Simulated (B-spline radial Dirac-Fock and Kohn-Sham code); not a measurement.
Auger decay of the 3s hole in Cm

System: the free curium atom, configuration 1s2 2s2 2p6 3s2 3p6 3d10 4s2 4p6 4d10 4f14 5s2 5p6 5d10 5f9 6s2 6p6 6d1 (not the ground configuration).

Calculated with a radial atomic solver, using independent-particle rates on relativistic LDA orbitals of the hole state (multipoles up to L = 3, Coulomb Auger matrix elements, transition energies from Dirac-Fock). Kinetic energies are configuration averages from the vacuum level; the two-hole energies are estimated from single-hole states.

```tsv
transition	kinetic energy (eV)	width (meV)	share (%)
M1-M2O2	70.62	347	1.7
M1-M2O3	144.4	393	2.0
M1-M3N3	252.8	714	3.6
M1-M2O5	268.9	284	1.4
M1-M4N1	387.3	542	2.7
M1-M3N5	594.5	519	2.6
M1-M5N1	602.7	732	3.7
M1-M3N6	974.7	4280	21.6
M1-M3N7	990.2	5120	25.8
M1-M5N3	1085.7	253	1.3
M1-M3O1	1094.9	234	1.2
M1-M3O2	1170.1	243	1.2
M1-M5N4	1372.7	254	1.3
M1-M5N5	1429.1	337	1.7
M1-M5N6	1808.9	254	1.3
M1-M5N7	1825.4	372	1.9
```

Coster-Kronig rates are the weakest part of this model and often come out 1.5 to 2.5 times too large. The listed channels hold 75 % of the non-radiative rate. Summed by principal shells, of 19.8 eV in all: MMN 74.1 %, MMO 15.4 %, MNN 6.5 %, MNO 1.9 %, MMP 1.6 %.
